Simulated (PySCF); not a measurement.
**Core levels of `InChI=1S/C2H6Te2/c1-3-4-2/h1-2H3`**

Atoms are numbered as in `[CH3:1][Te:2][Te:3][CH3:4]`. Hydrogens are named by the atom that carries them.

Level of theory for the core levels: PBE0/pcJ-1 (dyall-v2z on Te), gas phase, finite nuclei, structure from PBE0-D3(BJ)/def2-SVP (PySCF 2.14.0).

Spinor energies are not binding energies: they lack relaxation and carry the functional's self-interaction error, while the splittings of deep shells compare well with spectra.

**Question.** List the spinor energies −ε of Te2 between 25 eV and 9 keV with their spin–orbit splittings (two-component X2C with spin–orbit coupling (screened-nuclear two-electron part)).

**Answer.** 
```csv
shell,−ε (eV),splitting (eV)
2s,4880.0,
2p1/2,4568.7,273.99
2p3/2,4294.7,
3s,981.5,
3p1/2,853.3,51.61
3p3/2,801.7,
3d3/2,576.3,10.64
3d5/2,565.7,
4s,171.09,
4p1/2,126.49,9.85
4p3/2,116.65,
4d3/2,45.07,1.51
4d5/2,43.56,
```

**Question.** What binding energies does ΔSCF with one localised hole give?

**Answer.** 
```json
{"atom": "Te2", "line": "4d5/2", "binding energy (eV)": "46.93", "−ε less binding energy (eV)": "-3.37", "partner line (eV)": "4d3/2 48.45"}
```

−ε falls short of the binding energy where the functional's self-interaction lifts the orbital by more than relaxation lowers the ion. The partner line adds the orbital splitting. Absolute values are off by a few eV, shifts between compounds are better.

Timing: the PySCF run behind this (10 atoms in its input) took 20 min of wall time on one thread of Intel Xeon 6975P-C, with a peak memory of 1.8 GiB. The host was shared, so the time is rough.
